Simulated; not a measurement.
All-electron atom: neutral caesium in [Kr] 4d10 5s2 5p5.5 6s1 5d0.5 (fractional occupations, a model configuration).

Method: scalar-relativistic Kohn-Sham, PBEsol, spin-unpolarised, spherical densities, finite nucleus; Fermi nuclear charge, rms radius 4.8041 fm; computed with a radial shooting solver on a logarithmic mesh with Libxc functionals.

Energy parts (Ry):
part                       energy
total                 -15566.5175
kinetic                16398.6038
electron-nucleus      -37667.7563
Hartree                 6080.1130
exchange-correlation    -377.4781

Orbitals (lengths in bohr, moments of r in powers of bohr; r(max) is where P^2 peaks; r(90%) holds 90 % of the orbital's charge):
orbital  occ.  eigenvalue (Ry)   r(max)      <r^2>  r(90%)
1s          2        -2629.916  0.01679  0.0009257  0.0470
2s          2        -412.6924  0.09492    0.01484   0.173
2p          6        -370.3010  0.07620    0.01178   0.160
3s          2        -85.90386   0.2727     0.1023   0.439
3p          6        -72.26039   0.2667     0.1024   0.445
3d         10        -52.21368   0.2204    0.08845   0.429
4s          2        -16.32179   0.6426     0.5450   1.000
4p          6        -11.95756   0.6730     0.6224    1.08
4d         10         -5.60411   0.7208     0.8149    1.27
5s          2         -2.08937    1.538      3.363    2.50
5p        5.5         -1.10100    1.766      4.818    3.03
5d        0.5         -0.06736    2.939      27.88    7.92
6s          1         -0.18449    4.562      32.26    7.86
6p          0         -0.06835    6.161      62.41    11.1

The highest occupied level is 5d at -0.916 eV. The configuration is held as typed, so some empty levels lie below it. Summed over all electrons, <r^2> = 94.20 bohr^2, which gives a Langevin (diamagnetic) susceptibility term of -74.6 x 10^-6 cm^3/mol. The electron density at the nucleus is 3.061e+05 e/bohr^3 (large components only). The density falls to 0.001 e/bohr^3 at r = 5.07 bohr.

Timing: the calculation behind this took 0.19 s of wall time on one thread (processor not recorded).
